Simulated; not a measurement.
Question: All-electron atom: Cn I in [Rn] 5f14 6d10 7s2 (a chosen configuration; the ground configuration is not known). Method: non-relativistic Kohn-Sham, exchange-only LDA, spin-polarised, spherical densities, point nucleus; relativity is left out, which matters for an element this heavy; computed with a radial shooting solver on a logarithmic mesh with Libxc functionals. Some entries of the table are withheld. Estimate them.

| orbital | occ. | eigenvalue (eV) | r(max) (bohr) | <r^2> (bohr^2) |
|---|---|---|---|---|
| 1s | 2 | -151060.8 | (1) | 0.0002429 |
| 2s | 2 | -27273.33 | 0.04824 | 0.003677 |
| 2p | 6 | -26562.12 | 0.03723 | 0.002685 |
| 3s | 2 | -7344.535 | 0.1288 | 0.02151 |
| 3p | 6 | -6979.973 | 0.1202 | 0.01943 |
| 3d | 10 | -6296.099 | 0.09289 | 0.01444 |
| 4s | 2 | -2067.117 | 0.2741 | 0.09048 |
| 4p | 6 | -1887.139 | 0.2695 | 0.08906 |
| 4d | 10 | -1547.941 | (2) | 0.08444 |
| 4f | 14 | -1069.388 | 0.2088 | (3) |
| 5s | 2 | -500.8958 | 0.5357 | 0.3427 |
| 5p | 6 | -422.0488 | 0.5437 | 0.3602 |
| 5d | 10 | -278.4521 | 0.5604 | 0.4040 |
| 5f | 14 | -94.4886 | 0.5957 | 0.5356 |
| 6s | 2 | -77.4846 | 1.079 | 1.506 |
| 6p | 6 | -51.4019 | 1.146 | 1.789 |
| 6d | 10 | -11.1901 | 1.368 | (4) |
| 7s | 2 | -4.1706 | 2.813 | 13.58 |

Answer: 
(1) 1s r(max) (bohr): 0.008963
(2) 4d r(max) (bohr): 0.2552
(3) 4f <r^2> (bohr^2): 0.07173
(4) 6d <r^2> (bohr^2): 3.256

Time and hardware: the run behind this took 0.39 s on one thread (processor not recorded).
